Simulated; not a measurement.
The numbers below are computed, except where a source is named.
All-electron atom: the nobelium ion No4+ in [Rn] 5f12. Code: a radial shooting solver on a logarithmic mesh with Libxc functionals. Model: scalar-relativistic Kohn-Sham, LDA (Slater exchange, Perdew-Wang correlation), spin-polarised, spherical densities, finite nucleus; open shells are filled with parallel spins first (spin-orbit coupling, left out, can overturn this in heavy ions); Fermi nuclear charge, rms radius 5.9 fm (estimated from 0.836 A^(1/3) + 0.57 fm).

Normalised radial functions P(r) = r R(r), r in bohr:

```
   r/bohr * 5d down, o 5f up (the largest magnitude, 1.37, reaches the edge; | marks zero, & curves that meet)
 0.001172                             &
 0.001564                             &
 0.002103                             &
 0.002804                             &
  0.00374                             &
 0.005029                             &
 0.006707                             &
 0.008945                             &
  0.01193                             o*
  0.01604                             o*
  0.02139                             o *
  0.02853                             o   *
  0.03836                             |o    *
  0.05117                             |o       *
  0.06825                             |  o       *
  0.09176                             |    o    *
   0.1224                             |   *   o
   0.1632                      *      |          o
   0.2195              *              |          o
   0.2927                 *           |     o
   0.3904                         o   |    *
   0.5249              o              |                      *
      0.7        o                    |                          *
   0.9337         o                   |                  *
    1.255              o              |       *
    1.674                     o       | *
    2.233                         o   *
    3.002                            o*
    4.004                             &
```

5d down: eigenvalue -196.28 eV, 2 radial nodes at r = 0.136, 0.362 bohr, <r> = 0.713 bohr, 90 % of the charge inside 1.03 bohr. 5f up: eigenvalue -54.834 eV, 1 radial node at r = 0.356 bohr, <r> = 0.972 bohr, 90 % of the charge inside 1.52 bohr.

Run time: the run behind this took 0.33 s (wall time) on one thread (processor not recorded).
